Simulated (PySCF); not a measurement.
# Two-component Hartree-Fock for Bk⁸²⁺ (berkelium, charge +82)

Start: [Ne] 3s2 3p3; 3p1/2 filled at m_j = -1/2, +1/2; 3p3/2 filled at m_j = +3/2. Calculated with PySCF 2.14 in an even-tempered Gaussian basis (17 s from 35 bohr⁻², ratio 2.4; 15 p from 45 bohr⁻², ratio 2.4; 4 d from 150 bohr⁻², ratio 2.6; 4 f from 230 bohr⁻², ratio 2.6): generalised Hartree-Fock with the X2C-1e Hamiltonian and a Gaussian nucleus; one run each with spin-orbit coupling (SO) switched off, then screened by Boettger's factors.

```csv
spinor shell,electrons,"ε, spin-free (eV)","ε, screened SO (eV)",weight of nominal j (screened SO),"rms radius, screened SO (bohr)"
1s1/2,2,-140451.0,-140315.2,1.000,0.0140
2s1/2,2,-33130.7,-33080.2,1.000,0.0564
2p1/2,2,-28492.1,-32287.6,1.000,0.0469
3s1/2,2,-13230.4,-13212.7,1.000,0.137
3p1/2,2,-11942.3,-12928.5,1.000,0.129
3p3/2,1,-11942.3,-11554.5,1.000,0.145
```

Question: Where does 2p3/2 lie, and what is the 2p spin-orbit splitting (screened SO)?

Answer: At -27174.8 eV, 5112.9 eV above 2p1/2.

```json
{"quantity": "E (hartree)", "spin-free": "-22834.09669", "screened SO": "-22989.78903"}
{"quantity": "M_J", "spin-free": "3/2", "screened SO": "3/2"}
{"quantity": "⟨J²⟩", "spin-free": "3.750", "screened SO": "3.750"}
{"quantity": "⟨L²⟩", "spin-free": "0.000", "screened SO": "2.727"}
{"quantity": "⟨S²⟩", "spin-free": "3.750", "screened SO": "1.528"}
```

Each row is a mean over spinors that exchange with the open shell spreads, by up to 40.585 eV (3s1/2).

Breit and QED terms are absent; they matter most for the inner s and p1/2 levels.

Densities and radii are taken from the X2C orbitals without a picture-change correction, which distorts them close to the nucleus.

Without spin-orbit coupling the j labels of p, d and f shells carry no meaning; the spin-free column gives the mean over the occupied spinors of each nl shell.

Timing: of two timed runs behind this, the shorter took 3.8 s of wall time and the longer 7.8 s, on one thread of Arm Neoverse V2. The hosts were shared, so the times are rough. Work shared with other runs, such as the integrals, isn't counted.
